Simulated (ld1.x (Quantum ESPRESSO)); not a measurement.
# plutonium (Pu) PAW: all-electron and pseudo phase curves

- Element: plutonium (Pu)
- Generator: ld1.x (Quantum ESPRESSO) 7.5
- Type: PAW
- Functional: PBE
- Relativity: fully relativistic
- Frozen core: [Xe] 4f14
- Valence charge: 26
- Reference configuration: 5d10 5f6 6s2 6p6 6d0 7s2 7p0
- Partial waves: 6s (bound): rcut 1.85, rcutus 2.50 bohr; 7s (bound): rcut 1.85, rcutus 2.50 bohr; 6p (bound): rcut 2.50, rcutus 3.15 bohr; 7p (bound, empty): rcut 2.50, rcutus 3.15 bohr; 5d (bound): rcut 1.30, rcutus 1.70 bohr; 6d (bound, empty): rcut 1.30, rcutus 1.70 bohr; 5f (bound): rcut 0.90, rcutus 1.20 bohr; 5f channel at 2.5 Ry: rcut 0.90, rcutus 1.20 bohr
- Local potential: all-electron potential smoothed inside 1.05 bohr (lloc = -2)
- Core correction: Bessel-smoothed model core inside 0.70 bohr
- Augmentation charge: BESSEL, radius 1.05 bohr

Open shells are filled in proportion to 2j + 1 (rel_dist='average').

The phase is arctan(r·u′/u) with u = r·R(r), unwrapped; energies in Ry, scanned from -10 to 5 Ry. A pole is an energy at which the radial function vanishes at the test radius. The pseudo phase is shifted by a multiple of π to meet the all-electron one at the reference energy, and phase errors are pseudo minus all-electron; the curves can meet again beyond the range given. Levels narrower than the energy grid can be missing from the lists of poles.

**Question.** For each channel, where are the poles, and over which energies does the pseudopotential scatter like the atom?

**Answer.**

```csv
channel,radius (bohr),reference energy (Ry),"poles, all-electron","poles, pseudo",unbroken range about the reference energy with phases within 0.05 rad,phase error 1 Ry above the reference energy (rad)
p1/2,3.41,-0.10,"-2.15, 2.25",-2.15,-0.4 to 0.0,+1.880
p3/2,3.41,-0.06,"-1.35, 2.99",-1.35,-1.5 to 0.2,+1.159
d3/2,3.41,-0.12,"0.50, 4.85","0.50, 4.75",below 2.2,-0.001
d5/2,3.41,-0.09,0.61,"0.61, 4.92",below 2.3,-0.001
f5/2,3.41,-0.18,"-0.13, 3.01","-0.13, 3.01",the whole range,+0.000
f7/2,3.41,-0.11,"-0.04, 3.06","-0.04, 3.06",the whole range,+0.000
```

The ghost test of this file was not conclusive.

Phases in the d5/2 channel:

| E (Ry) | all-electron | pseudo |
| --- | --- | --- |
| -10.00 | 1.477 | 1.477 |
| -9.52 | 1.475 | 1.475 |
| -9.04 | 1.472 | 1.472 |
| -8.56 | 1.470 | 1.470 |
| -8.08 | 1.467 | 1.467 |
| -7.60 | 1.463 | 1.463 |
| -7.12 | 1.460 | 1.460 |
| -6.64 | 1.456 | 1.456 |
| -6.16 | 1.451 | 1.451 |
| -5.68 | 1.446 | 1.446 |
| -5.20 | 1.440 | 1.440 |
| -4.72 | 1.433 | 1.433 |
| -4.24 | 1.425 | 1.425 |
| -3.76 | 1.416 | 1.416 |
| -3.28 | 1.404 | 1.404 |
| -2.80 | 1.389 | 1.389 |
| -2.32 | 1.369 | 1.369 |
| -1.84 | 1.340 | 1.340 |
| -1.36 | 1.293 | 1.293 |
| -0.88 | 1.196 | 1.196 |
| -0.40 | 0.834 | 0.834 |
| 0.08 | -1.104 | -1.105 |
| 0.56 | -1.551 | -1.551 |
| 1.04 | -1.690 | -1.691 |
| 1.52 | -1.816 | -1.818 |
| 2.00 | -2.058 | -2.070 |
| 2.48 | -3.080 | -3.164 |
| 2.96 | -4.244 | -4.273 |
| 3.44 | -4.503 | -4.516 |
| 3.92 | -4.603 | -4.612 |
| 4.40 | -4.660 | -4.669 |
| 4.88 | -4.700 | -4.710 |

Timing: the calculation behind this took 11 s (wall time) on one thread (processor not recorded).
